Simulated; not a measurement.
These are the eigenvalues of the occupied orbitals of an atom or ion with whole-number occupations (eV). Method: Dirac Kohn-Sham, relativistic LDA (MacDonald-Vosko exchange, VWN5 correlation), spin-unpolarised, spherical densities, finite nucleus; Fermi nuclear charge, rms radius of each element as measured or else 0.836 A^(1/3) + 0.57 fm; computed with a radial shooting solver on a logarithmic mesh with Libxc functionals.

| orbital | eigenvalue |
|---|---|
| 1s1/2 | -145281.1 |
| 2s1/2 | -28759.71 |
| 2p1/2 | -27894.09 |
| 2p3/2 | -21843.74 |
| 3s1/2 | -8013.484 |
| 3p1/2 | -7608.732 |
| 3p3/2 | -6176.741 |
| 3d3/2 | -5542.692 |
| 3d5/2 | -5267.535 |
| 4s1/2 | -2662.612 |
| 4p1/2 | -2472.847 |
| 4p3/2 | -2077.509 |
| 4d3/2 | -1778.295 |
| 4d5/2 | -1707.533 |
| 4f5/2 | -1312.615 |
| 4f7/2 | -1292.458 |
| 5s1/2 | -1122.973 |
| 5p1/2 | -1040.808 |
| 5p3/2 | -923.1607 |
| 5d3/2 | -797.4388 |
| 5d5/2 | -777.2240 |

Which element is it, and in what charge state? The configuration may be excited. Open shells, if any, fill j = l - 1/2 first.

Answer. Z = 101, mendelevium, charge +27: Md27+ in [Xe] 4f14 5d6. The list shows which subshells hold electrons but not how many an open one holds; the 1s level, -5339 hartree, gives Z - s = 103.3 by -(Z - s)^2/2, which with screening and relativity narrows Z to a few neighbours, and the depths of the outer levels then fix element, charge and occupations together.

Cost: the run behind this took 0.14 s (wall time) on one thread (processor not recorded).
